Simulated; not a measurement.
System: SiHSCl, charge 0, singlet. This is a silylene, whose ground state is the singlet. SiHSCl (SMILES S[Si]Cl).
B3LYP-D3(BJ)/def2-TZVP minimum from the program:
```
Si
Cl 1 2.1030
S 1 2.1513 2 97.44
H 3 1.3466 1 93.30 2 -180.00
```

Total energies in cc-pV(T+d)Z, 18 correlated electrons, 15 frozen orbitals. Radicals and triplets start from unrestricted determinants; spin-orbit coupling is neglected. Cores are frozen in correlated methods. No relativity. The restricted determinant of HClSSi (S[Si]Cl, singlet) is unstable towards broken spin symmetry in at least one set run.

```json
[
 {"method": "HF", "program": "unnamed code", "energy (Eh)": "-1146.65304", "minus CCSDT(Q) (mEh)": "533.92"},
 {"method": "MP2", "program": "unnamed code", "energy (Eh)": "-1147.11655", "minus CCSDT(Q) (mEh)": "70.41"},
 {"method": "CCSD", "program": "unnamed code", "energy (Eh)": "-1147.15915", "minus CCSDT(Q) (mEh)": "27.82"},
 {"method": "CCSD(T)", "program": "unnamed code", "energy (Eh)": "-1147.18400", "minus CCSDT(Q) (mEh)": "2.97"},
 {"method": "CCSDT(Q)", "program": "unnamed code", "energy (Eh)": "-1147.18696", "minus CCSDT(Q) (mEh)": "0.00"}
]
```

Rough core times of the program's runs on a shared machine: CCSD(T) under 20 s, CCSDT(Q) 40 min.
